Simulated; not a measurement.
Consider the formal exchange of groups at a C–Ge bond: `C[BH][GeH2][CH3]` + `C=COC` → `C=COCC` + `C[BH][GeH3]`.

Calculated with an electronic-structure code (gas phase, PBE0-D4/def2-TZVP geometries, no zero-point term in ΔE). CBS: MP2 limit from def2 TZ/QZ plus the TZ coupled-cluster correction, frozen cores. DFT in def2-TZVPP. B3LYP here is the variant with VWN-RPA as its local correlation; programs differ in this. For Ge outer-core shells are correlated without core-valence functions, which leaves a few kJ/mol of doubt a bond. Scalar relativity is left out up to krypton. Each species was taken in one conformer, which may not be the lowest.

| level | ΔE (eV) |
| --- | --- |
| B3LYP-D4 | 0.12 |
| PBE | 0.12 |
| r2SCAN | 0.12 |
| MP2/def2-TZVPP | 0.18 |
| MP2/def2-QZVPP | 0.18 |
| SCS-MP2/def2-QZVPP | 0.16 |
| MP2/CBS(def2) | 0.18 |
| CCSD/CBS(def2) | 0.14 |

Q: What does CCSD(T)/CBS give? (An estimate is asked.)

A: The calculation gave: +0.14 eV. The listed levels differ from it by -0.02, -0.02, -0.02, 0.04, 0.04, 0.02, 0.04, 0.00 eV.

Largest T1 diagnostic among the species: 0.012.

In def2-TZVPP, CCSD(T) changes the Hartree–Fock value by +0.06 eV (the triples alone add +0.01 eV) and MP2 changes it by +0.10 eV.

CCSD(T)/CBS has its own doubt, a few kJ/mol and more with outer-core shells, so smaller differences from it don't rank the levels.

Wall-clock times of runs on species here (10 to 13 atoms): PBE0-D4/def2-TZVPP single point (4 runs), 2.7 to 3.7 s each; MP2/def2-QZVPP single point (4 runs), 27 to 35 s each; PBE0-D4/def2-TZVP relaxation (4 runs), 18 to 78 s each; CCSD(T)/def2-TZVPP single point (4 runs), 1.9 to 4.6 min each. They ran on 2 to 4 threads of Arm Neoverse V1 (where recorded). Some hosts were shared, so the times are rough. The program was a development build.
